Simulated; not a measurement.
Fm LXIX, 32 electrons, occupied as [Ar] 3d10 4s2 4p2.

All-electron calculation, scalar-relativistic Kohn-Sham, PBEsol, spin-polarised, spherical densities, finite nucleus; open shells are filled with parallel spins first (spin-orbit coupling, left out, can overturn this in heavy ions); Fermi nuclear charge, rms radius 5.89 fm (estimated from 0.836 A^(1/3) + 0.57 fm). Program: a radial shooting solver on a logarithmic mesh with Libxc functionals.

Energy parts (Ry):
| part | energy |
|---|---|
| total | -60962.0084 |
| kinetic | 76178.5296 |
| electron-nucleus | -145562.9888 |
| Hartree | 9149.6841 |
| exchange-correlation | -727.2332 |

Orbitals (lengths in bohr, moments of r in powers of bohr; r(max) is where P^2 peaks; r(90%) holds 90 % of the orbital's charge):
orbital  occ.  eigenvalue (Ry)  <1/r>      <r>  r(90%)    r(max)
1s up       1        -10804.44  143.7  0.01200  0.0225  0.006922
1s down     1        -10804.18  143.7  0.01200  0.0225  0.006922
2s up       1        -2349.240  34.00  0.05025  0.0788   0.04223
2s down     1        -2349.086  34.00  0.05025  0.0788   0.04223
2p up       3        -1952.869  26.96  0.04800  0.0787   0.03703
2p down     3        -1952.651  26.96  0.04800  0.0787   0.03703
3s up       1        -833.6670  12.64   0.1281   0.188    0.1193
3s down     1        -833.4372  12.64   0.1281   0.188    0.1193
3p up       3        -724.1191  10.70   0.1333   0.199    0.1237
3p down     3        -723.8566  10.71   0.1333   0.199    0.1237
3d up       5        -644.8132  9.822   0.1211   0.186    0.1011
3d down     5        -644.5734  9.824   0.1211   0.186    0.1011
4s up       1        -410.4820  6.174   0.2530   0.358    0.2511
4s down     1        -409.2546  6.181   0.2529   0.358    0.2509
4p up       2        -369.4151  5.453   0.2669   0.380    0.2663
4p down     0        -368.1612  5.455   0.2669   0.381    0.2661

The highest occupied level is 4p up at -5026.1 eV. The density falls to 0.001 e/bohr^3 at r = 0.68 bohr.

Run time: the run behind this needed 0.18 s (wall time) on one thread (processor not recorded).
